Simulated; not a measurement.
PBE against PBE0 for ClH5O2Si2 (SMILES O[Si@H](Cl)O[SiH3]), multiplicity 1. Each level is taken at its own relaxed geometries (where no basis is named, def2-TZVP; DFT functionals carry a dispersion term only where D3 is named).

The structure compared is the lowest at PBE0 among those that both levels reach and that pass the checks made (modes over 15 cm⁻¹, clear bonding, no singlet with degenerate open orbitals and, where defined, T1 under 0.022 for singlets or 0.03 for open shells and <S²> within 0.1 of the pure value). Its geometry at PBE0:

```xyz
10

O      2.3868     0.7111    -0.4882
Si     1.2619    -0.0416     0.4070
Cl     1.3720    -2.0760     0.1298
O     -0.2298     0.4323     0.0070
Si    -1.8362     0.1060    -0.0854
H      2.4283     0.5401    -1.4305
H      1.5622     0.2691     1.8099
H     -2.4859     1.2420    -0.7815
H     -2.4007    -0.0357     1.2803
H     -2.0585    -1.1472    -0.8483
```
Charge 0, spin multiplicity 1.

```tsv
quantity	PBE	PBE0	PBE − PBE0
O[Si@H](Cl)O[SiH3] (C1) above O[Si@H](Cl)O[SiH3] (C1) [another conformation, O–Si–O–Si torsions 47° against 153°] (kcal/mol)	0.2	0.2	+0.1
mean Cl–Si bond (Å)	2.075	2.056	+0.019
mean O–H bond (Å)	0.970	0.959	+0.011
mean O–Si bond (Å)	1.646	1.627	+0.019
mean Si–H bond (Å)	1.489	1.480	+0.009
highest mode (cm⁻¹)	3761	3922	-161
harmonic zero-point energy (kcal/mol)	33.48	34.65	-1.16
```

From some starts the two end differently, for example:
- positions of O1 and Si2 exchanged: PBE gives same bonds, stereoisomer O[Si@@H](Cl)O[SiH3] (C1 minimum); PBE0 gives lost O–H, Si–O, Si–H; formed O–O, O–H, Si–H (bonds: 1 Cl–Si, 1 H–O, 4 H–Si, 1 O–O, 2 O–Si) (C1 minimum, +171.0 kcal/mol above the structure compared).

Energy differences are electronic, without zero-point terms. The ab initio and DFT runs are restricted. Only some starts were tried; other isomers or loose complexes may lie lower. Modes are matched by rank, not by symmetry. 

PBE0 is itself an approximate functional, so these are differences between two approximations. Differences are taken before rounding.
Bonds are judged by distance (1.2 times the sum of covalent radii, 1.32 for bridging hydrogen, 1.5 where pieces are held stiffly; atoms across a flat four-ring of two O, N, S or halogen bridges, and doubly bridged s-block atoms, are not joined).
